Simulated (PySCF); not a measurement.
## Correlation energy of In³⁺ (indium, charge +3)

[Kr] 4d10, closed-shell 1S. Calculation: PySCF 2.14, in Sapporo-DKH3-DZP-2012; the spin-free X2C one-electron Hamiltonian (Gaussian nucleus). Frozen: [Ar] 3d10; 18 electrons correlated.

| level | correlation energy (mhartree) |
| --- | --- |
| CCSD | -430.62 |
| (T) | -3.20 |
| CCSD(T) | -433.82 |

Diagnostics: T1 = 0.0020, D1 = 0.0036, largest double amplitude 0.021.

Task: Is a single reference adequate?

Result: Yes, within this model without spin-orbit coupling: T1 lies below 0.03 and no double amplitude reaches 0.07.
